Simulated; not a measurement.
Ideal-gas functions of `FC1=C[SiH2]N1` at 800 K and 1 bar, from a frequency run at PBE0-D4/def2-TZVP.

Molar mass 89.14 g/mol, point group C1 (symmetry number 1), electronic degeneracy 1, moments of inertia 45.332, 158.043, 196.522 u Å². Harmonic wavenumbers (cm⁻¹, unscaled): 176, 437, 521, 573, 608, 633, 694, 707, 735, 764, 813, 976, 1023, 1079, 1206, 1363, 1629, 2237, 2246, 3305, 3594.

Use S(trans) = R[1.5 ln M + 2.5 ln T − 1.1517]; rotational temperatures θ = 24.2544 K / I; S(rot) = R[ln(√π/σ · √(T³/θAθBθC)) + 1.5]; for each mode x = 1.438777 ν̃/T, S = R[x/(eˣ − 1) − ln(1 − e⁻ˣ)] and H = RT x/(eˣ − 1); 1 cm⁻¹ = 0.0119627 kJ/mol; R = 8.31446 J/(mol·K).

Problem. By hand: the entropy, in J/(mol·K).

Solution. Translation 185.4. Rotation: θ = 0.535, 0.1535, 0.1234 K, giving 119.7. Vibration, mode by mode: 17.91, 10.53, 9.15, 8.42, 7.97, 7.67, 6.99, 6.86, 6.57, 6.30, 5.86, 4.63, 4.33, 4.00, 3.34, 2.67, 1.83, 0.76, 0.75, 0.15, 0.10, in all 116.8. Electronic 0.0. Sum 421.9 J/(mol·K).

Problem. By hand: H − E and G − E in kJ/mol, counted from the electronic energy.

Solution. Zero-point energy ½ × 25319 × 0.0119627 = 151.4; thermal vibration 53.5; translation, rotation and pV give 4 RT = 26.6. H − E = 231.5 kJ/mol, and G − E = 231.5 − 800 × 421.9/1000 = -106.0 kJ/mol.

Vibration gives 28 % of the entropy. The sum counts one conformer and one mirror image; others add a mixing term.

Wall-clock times of runs on this molecule (9 atoms): PBE0-D4/def2-TZVP relaxation, 37 s; PBE0-D4/def2-TZVP vibrational analysis, 3 min. They ran on 2 threads of Arm Neoverse V1. The hosts were shared with other jobs. The program was a development build.
